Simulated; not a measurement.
The numbers below are computed, except where a source is named.
Species: Dy VI. Configuration: [Kr] 4d10 4f6 5s2 5p5 5d2 (not the ground configuration).

Level of theory: non-relativistic Kohn-Sham, LDA (Slater exchange, Perdew-Wang correlation), spin-polarised, spherical densities, point nucleus; open shells are filled with parallel spins first (spin-orbit coupling, left out, can overturn this in heavy ions); relativity is left out, which matters for an element this heavy (a radial shooting solver on a logarithmic mesh with Libxc functionals).

Energy parts (hartree):
part                       energy
total                 -11629.6180
kinetic                11625.0335
electron-nucleus      -27440.8627
Hartree                 4428.2904
exchange-correlation    -242.0793

Orbitals (lengths in bohr, moments of r in powers of bohr; <r^-3> diverges for s and p1/2; r(90%) holds 90 % of the orbital's charge):
orbital,occ.,eigenvalue (hartree),r(90%),<r^-3>
1s up,1,-1846.618,0.0409,-
1s down,1,-1846.615,0.0409,-
2s up,1,-298.8420,0.150,-
2s down,1,-298.8264,0.150,-
2p up,3,-285.0328,0.134,9860
2p down,3,-285.0204,0.134,9860
3s up,1,-69.01359,0.367,-
3s down,1,-68.86785,0.367,-
3p up,3,-62.79438,0.360,2026
3p down,3,-62.66002,0.359,2032
3d up,5,-51.15602,0.332,348.9
3d down,5,-51.05406,0.331,349.8
4s up,1,-16.10430,0.803,-
4s down,1,-15.86291,0.804,-
4p up,3,-13.62892,0.828,463.8
4p down,3,-13.38920,0.830,461.7
4d up,5,-9.17948,0.890,68.75
4d down,5,-8.94223,0.892,68.31
4f up,6,-3.60862,1.10,12.26
4f down,0,-3.37359,1.11,12.12
5s up,1,-4.12848,1.79,-
5s down,1,-3.96952,1.81,-
5p up,3,-3.35697,1.95,83.87
5p down,2,-3.20830,1.98,81.34
5d up,2,-2.13449,2.42,9.201
5d down,0,-2.01298,2.49,8.658

The highest occupied level is 5d up at -58.082 eV. The configuration is held as typed, so some empty levels lie below it. The electron density at the nucleus is 2.046e+05 e/bohr^3. Virial ratio -V/T = 2.00039. The spin density at the nucleus is -1.842 e/bohr^3 (1s -0.190, 2s -0.761, 3s -5.139, 4s 1.991, 5s 2.257). Spin moment in Bohr magnetons: 9. The density falls to 0.001 e/bohr^3 at r = 3.13 bohr. Summed over all electrons, <r^2> = 31.91 bohr^2, which gives a Langevin (diamagnetic) susceptibility term of -25.3 x 10^-6 cm^3/mol.

The run behind this needed 0.23 s on one thread (processor not recorded).
